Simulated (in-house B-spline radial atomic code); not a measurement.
No⁺. Computed with a B-spline radial atomic code. Model: all-electron spherical atom, spin shells full or empty, radial basis limit, no spin-orbit coupling, Breit or QED, empty-state partial waves extrapolated as (l+1/2)^-4, RPA, G0W0 and static COHSEX of the highest shell as one setting changes (uncorrelated shells keep exact exchange).

In a row where one electron alone is correlated, RPA and GW hold only self-correlation.

Without the two-electron picture change, core correlation of heavy ions comes too large.

Given: element No; charge 1; filled core Rn; hamiltonian one-electron scalar X2C; mean-field start PBE; highest l of empty states 9; nuclear rms radius 5.8989 fm; highest mean-field shell 7s up.

Shell: 5f 7 7, 7s 1 0 (electrons up and down).

| lowest nl shells left uncorrelated | RPA correlation energy (hartree) | G0W0 level (eV) | G0W0 minus most complete (meV) | COHSEX level (eV) |
| --- | --- | --- | --- | --- |
| 0 | -9.9103 | -13.234 | 0 | -14.755 |
| 1 | -9.5595 | -13.234 | 0 | -14.755 |
| 2 | -9.3201 | -13.234 | -0.2 | -14.756 |
| 3 | ? | ? | ? | ? |
| 4 | -8.4328 | -13.235 | -0.7 | -14.757 |
| 5 | -7.7769 | -13.235 | -0.4 | -14.757 |
| 6 | -6.666 | -13.233 | 1.5 | -14.753 |
| 7 | -6.4745 | -13.236 | -1.6 | -14.761 |
| 8 | -5.8906 | -13.236 | -1.3 | -14.762 |
| 9 | -4.8636 | -13.23 | 3.8 | -14.754 |
| 10 | -3.3862 | -13.212 | 22 | -14.726 |
| 11 | -3.2344 | -13.219 | 15.4 | -14.742 |
| 12 | -2.7423 | -13.219 | 15.1 | -14.751 |
| 13 | ? | ? | ? | ? |
| 14 | -1.6508 | -13.226 | 8.4 | -14.78 |
| 15 | -0.99461 | -13.02 | 213.7 | -14.597 |
| 16 | -0.016236 | -12.446 | 787.7 | -13.479 |

Task: What follows for lowest nl shells left uncorrelated = 13?

Result: RPA correlation energy -1.8372 hartree; G0W0 level -13.2 eV; G0W0 minus most complete 34.4 meV; COHSEX level -14.719 eV.

Task: What follows for lowest nl shells left uncorrelated = 3?

Result: RPA correlation energy -8.6418 hartree; G0W0 level -13.234 eV; G0W0 minus most complete 0.1 meV; COHSEX level -14.755 eV.

Run times: 17 timed runs behind this took 2.3 to 36 s of wall time each (median 19 s), on one thread of Arm Neoverse N1. The hosts were shared, so the times are rough.
